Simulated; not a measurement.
Coupled-cluster diagnostics for Cr₂N₂.

Geometry of the singlet (r2SCAN-D4/def2-SVP):

```xyz
4

Cr   -0.4786    1.0849   -0.0650
Cr    0.1554   -0.0660   -1.1755
N     0.7352   -0.2529    0.6814
N    -0.4120   -0.7659    0.5590
```

Correlated methods freeze 12 core orbitals; core or outer-core shells of Cr are correlated, in sets that lack core-valence functions. The geometry of the singlet was relaxed on an unsound state (restricted singlet, unstable towards broken spin symmetry at other levels and untested here). At PBE0-D4/def2-TZVP a triplet of charge 0 lies 4.39 eV below the restricted singlet, each at its own geometry. That triplet is doubtful there (⟨S²⟩ 5.79, where a pure state has 2.00). The structure comes from a short search, and lower isomers may exist.

(1) Estimate the CCSD(T) correlation energy, the shares of MP2 and (T), T1 and the reference's ⟨S²⟩ for: charge 0, singlet, own geometry in def2-TZVPP; and the rough time on 4 threads of Arm Neoverse V2 on a shared host.

Results:

(1) 
```tsv
state	basis	correlation (eV)	MP2 share (%)	(T) share (%)	T1	⟨S²⟩ (pure)	wall time	remarks
charge 0, singlet, own geometry	def2-TZVPP	-58.659	74.1	20.9	0.347	0.00 (0.00)	4.2 min	flagged by the program, large T1 (0.347), restricted SCF unstable
```
Customary marks for T1 are 0.02 (closed shells), 0.045 (open shells) and about 0.05 (3d metals). T1 exceeds 0.02 in 1 of 1 rows and 0.045 in 1; the higher it lies, the less the single-reference result can be trusted.
